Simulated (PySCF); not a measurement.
B(H)2(F)(SH2) (BFH₄S), SMILES BF.S (of its parts, which are bonded in the computed structure), neutral, multiplicity 1.

Coordinates come from a B3LYP-D3(BJ)/def2-TZVP optimisation.

The numbers are results of TDDFT-CAM-B3LYP/def2-SVPD in PySCF, not measurements.

Vertical excitations. Gas-phase values at a fixed geometry. State labels are in the subgroup Cs.

```json
[
 {"state": "S1", "symmetry": "A\"", "energy (eV)": "6.51", "λ (nm)": "190", "f": "0.000", "main pairs": "HOMO→LUMO+2 97 %"},
 {"state": "S2", "symmetry": "A'", "energy (eV)": "6.77", "λ (nm)": "183", "f": "0.050", "main pairs": "HOMO→LUMO 95 %"},
 {"state": "S3", "symmetry": "A\"", "energy (eV)": "7.01", "λ (nm)": "177", "f": "0.002", "main pairs": "HOMO−1→LUMO+1 74 %, HOMO−1→LUMO+6 12 %"},
 {"state": "S4", "symmetry": "A'", "energy (eV)": "7.75", "λ (nm)": "160", "f": "0.457", "main pairs": "HOMO→LUMO+1 85 %"},
 {"state": "S5", "symmetry": "A\"", "energy (eV)": "7.92", "λ (nm)": "157", "f": "0.014", "main pairs": "HOMO−1→LUMO 82 %, HOMO−1→LUMO+1 13 %"},
 {"state": "S6", "symmetry": "A'", "energy (eV)": "8.38", "λ (nm)": "148", "f": "0.096", "main pairs": "HOMO−1→LUMO+2 93 %"},
 {"state": "S7", "symmetry": "A\"", "energy (eV)": "8.55", "λ (nm)": "145", "f": "0.014", "main pairs": "HOMO→LUMO+3 98 %"},
 {"state": "S8", "symmetry": "A'", "energy (eV)": "8.66", "λ (nm)": "143", "f": "0.015", "main pairs": "HOMO→LUMO+4 95 %"},
 {"state": "S9", "symmetry": "A\"", "energy (eV)": "8.98", "λ (nm)": "138", "f": "0.001", "main pairs": "HOMO−1→LUMO+6 35 %, HOMO−1→LUMO+4 31 %, HOMO−1→LUMO+5 22 %, HOMO−1→LUMO+7 7 %"},
 {"state": "S10", "symmetry": "A'", "energy (eV)": "9.15", "λ (nm)": "135", "f": "0.042", "main pairs": "HOMO→LUMO+5 81 %"},
 {"state": "T1", "symmetry": "A\"", "energy (eV)": "6.04", "λ (nm)": "205", "f": "0", "main pairs": "HOMO→LUMO+2 96 %"},
 {"state": "T2", "symmetry": "A'", "energy (eV)": "6.25", "λ (nm)": "198", "f": "0", "main pairs": "HOMO→LUMO 77 %"},
 {"state": "T3", "symmetry": "A\"", "energy (eV)": "6.42", "λ (nm)": "193", "f": "0", "main pairs": "HOMO−1→LUMO+1 71 %, HOMO−1→LUMO+6 15 %"},
 {"state": "T4", "symmetry": "A'", "energy (eV)": "6.66", "λ (nm)": "186", "f": "0", "main pairs": "HOMO→LUMO+1 68 %, HOMO→LUMO 15 %, HOMO→LUMO+6 12 %"}
]
```
Triplets are in the Tamm–Dancoff approximation, which puts them higher than full response would, so one can lie above its singlet here.
